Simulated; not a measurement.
Reading a saddle point

A first-order saddle point of Si₂H₈O₂, singlet, PBE0-D4/def2-TZVP, with one imaginary mode of 1189i cm⁻¹:

```tsv
atom	x (Å)	y (Å)	z (Å)
Si1	-0.3494	-0.3053	1.2614
H2	1.2472	-0.0322	1.8359
H3	-0.1815	-1.7085	1.7430
H4	-0.9245	0.6362	2.2461
O5	-1.5361	-0.5572	0.0849
H6	1.3166	0.4706	0.7765
O7	0.5704	0.6407	-0.0151
Si8	0.4797	0.5513	-1.6975
H9	-2.0756	-1.3351	0.2275
H10	1.6747	1.2808	-2.1863
H11	0.5385	-0.8596	-2.1370
H12	-0.7599	1.2184	-2.1393
```

Program: an electronic-structure code. Basis: def2-TZVPP and def2-QZVPP. Cores are frozen in the correlated methods. Extrapolation: Hartree–Fock as exp(−7.88 √X), correlation as X^−2.97.

Problem. Which contacts change along the imaginary mode, and what lies on either side? (A judgement: the text doesn't fix the answer.)

Solution. The calculation gives: The step is SiH₄O ([OH][SiH3]) + SiH₄O ([OH][SiH3]) → Si₂H₆O₂ ([OH][SiH2][O][SiH3]) + H₂, with the molecules in contact on both sides. Shortening one way: Si1–O7, H2–H6; lengthening the same way: Si1–H2, H6–O7.
```json
{"pair": "Si1–O7", "one side (Å)": "2.99", "saddle (Å)": "1.84", "other side (Å)": "1.63"}
{"pair": "H2–H6", "one side (Å)": "3.16", "saddle (Å)": "1.17", "other side (Å)": "0.75"}
{"pair": "Si1–H2", "one side (Å)": "1.49", "saddle (Å)": "1.72", "other side (Å)": "4.24"}
{"pair": "H6–O7", "one side (Å)": "0.96", "saddle (Å)": "1.10", "other side (Å)": "2.71"}
```

Problem. Which side is lower, and how far does the saddle lie above each? (An estimate is asked for; the value comes from the calculation.)

Solution. Computed: The side with Si1–O7, H2–H6 short is lower by 1.087 eV; the saddle lies 2.530 eV above it and 1.444 eV above the other (CCSD(T) at an estimated basis limit (MP2 extrapolated from triple and quadruple zeta, plus CCSD(T) − MP2 in triple zeta); electronic energies).

The T1 diagnostic stays at or below 0.012.

Labels in which every atom is bracketed show which atoms are joined, not bond orders.

For scale, one of the runs: CCSD(T)/def2-TZVPP, 258 basis functions, launched by `dft run in.yaml --threads 4 --pin off --events-out ev --progress --plain --max-ram 9574MiB`. Hardware: 4 CPU threads of an Arm Neoverse V1, shared host. Wall time 2.4 min; peak host memory 5.7 GiB.
